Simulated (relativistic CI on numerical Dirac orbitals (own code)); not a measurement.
## Inner-shell lines of Ca9+

Computed by Dirac-Coulomb-Breit CI, separate exchange-only KLI orbitals for each configuration, a model potential for QED, unscaled Slater integrals (own radial code, finite nucleus).

Configuration list (outside the closed core 1s2 2p6): 2s2.3s, 2s.3s.3p, 2s.3s.4p, 2s2.3p, 2s.3p.4p, 2s.3p2. Levels of other configurations are missing.

The table holds the strongest lines. The upper levels have an inner-shell vacancy. Auger decay, open to those above the ionisation limit, is not computed, and radiative decays to configurations outside the model are missing too. Absolute energies can be off by a few tenths of a per cent, and with unscaled integrals term splittings come out 10 to 25 % too wide, so close lines can change order. LS names give the leading component, which can be well under half, for lower levels too. Brackets number the levels in order of energy.

```tsv
λ (Å)	Upper	Lower	A (s⁻¹)	gA (s⁻¹)
27.4526	2s.3s.3p 2P°_1/2 [7]	2s2.3s 2S_1/2 [1]	1.24e+12	2.47e+12
27.4338	2s.3s.3p 2P°_3/2 [8]	2s2.3s 2S_1/2 [1]	1.26e+12	5.06e+12
27.4283	2s.3p2 2P_1/2 [14]	2s2.3p 2P°_3/2 [3]	6.67e+11	1.33e+12
27.4033	2s.3p2 2P_3/2 [15]	2s2.3p 2P°_3/2 [3]	1.55e+12	6.20e+12
27.3905	2s.3p2 2P_1/2 [14]	2s2.3p 2P°_1/2 [2]	1.51e+12	3.01e+12
27.3656	2s.3p2 2P_3/2 [15]	2s2.3p 2P°_1/2 [2]	5.54e+11	2.22e+12
27.3184	2s.3p2 2D_5/2 [16]	2s2.3p 2P°_3/2 [3]	6.92e+11	4.15e+12
27.3155	2s.3p2 2D_3/2 [17]	2s2.3p 2P°_3/2 [3]	3.67e+11	1.47e+12
27.2781	2s.3p2 2D_3/2 [17]	2s2.3p 2P°_1/2 [2]	3.76e+11	1.50e+12
27.0432	2s.3p2 2S_1/2 [18]	2s2.3p 2P°_3/2 [3]	5.69e+11	1.14e+12
27.0065	2s.3p2 2S_1/2 [18]	2s2.3p 2P°_1/2 [2]	1.93e+11	3.85e+11
26.9432	2s.3s.3p 2P°_1/2 [9]	2s2.3s 2S_1/2 [1]	1.20e+11	2.40e+11
26.9346	2s.3s.3p 2P°_3/2 [10]	2s2.3s 2S_1/2 [1]	8.84e+10	3.54e+11
22.7672	2s.3p.4p 2P_3/2 [27]	2s2.3p 2P°_3/2 [3]	6.19e+10	2.48e+11
22.75	2s.3p.4p 4D_3/2 [29]	2s2.3p 2P°_3/2 [3]	5.91e+10	2.36e+11
22.7466	2s.3p.4p 4D_1/2 [26]	2s2.3p 2P°_1/2 [2]	6.35e+10	1.27e+11
22.7412	2s.3p.4p 2P_3/2 [27]	2s2.3p 2P°_1/2 [2]	4.16e+10	1.66e+11
22.7242	2s.3p.4p 2P_1/2 [28]	2s2.3p 2P°_1/2 [2]	1.04e+11	2.08e+11
22.724	2s.3p.4p 4D_3/2 [29]	2s2.3p 2P°_1/2 [2]	1.98e+10	7.94e+10
22.6941	2s.3p.4p 2D_3/2 [34]	2s2.3p 2P°_3/2 [3]	8.15e+10	3.26e+11
22.6738	2s.3p.4p 4P_3/2 [33]	2s2.3p 2P°_1/2 [2]	4.67e+10	1.87e+11
22.6698	2s.3p.4p 2D_5/2 [37]	2s2.3p 2P°_3/2 [3]	3.99e+11	2.40e+12
22.6682	2s.3p.4p 2D_3/2 [34]	2s2.3p 2P°_1/2 [2]	2.83e+11	1.13e+12
22.6638	2s.3s.4p 2P°_3/2 [22]	2s2.3s 2S_1/2 [1]	4.06e+11	1.62e+12
22.6607	2s.3s.4p 2P°_1/2 [23]	2s2.3s 2S_1/2 [1]	4.07e+11	8.15e+11
22.6321	2s.3p.4p 2S_1/2 [38]	2s2.3p 2P°_3/2 [3]	3.09e+10	6.18e+10
22.621	2s.3p.4p 2P_1/2 [39]	2s2.3p 2P°_3/2 [3]	3.62e+11	7.24e+11
22.6162	2s.3p.4p 2P_3/2 [40]	2s2.3p 2P°_3/2 [3]	2.61e+11	1.05e+12
22.6063	2s.3p.4p 2S_1/2 [38]	2s2.3p 2P°_1/2 [2]	3.22e+11	6.45e+11
22.5944	2s.3p.4p 2D_5/2 [41]	2s2.3p 2P°_3/2 [3]	5.22e+10	3.13e+11
22.5905	2s.3p.4p 2P_3/2 [40]	2s2.3p 2P°_1/2 [2]	5.93e+10	2.37e+11
22.59	2s.3p.4p 2D_3/2 [42]	2s2.3p 2P°_3/2 [3]	5.44e+10	2.18e+11
22.4923	2s.3p.4p 2S_1/2 [43]	2s2.3p 2P°_3/2 [3]	7.65e+10	1.53e+11
22.4896	2s.3s.4p 2P°_1/2 [24]	2s2.3s 2S_1/2 [1]	1.13e+11	2.25e+11
22.4797	2s.3s.4p 2P°_3/2 [25]	2s2.3s 2S_1/2 [1]	1.11e+11	4.44e+11
```

Run time: the calculation behind this needed 0.24 s (wall time) on one thread (processor not recorded).
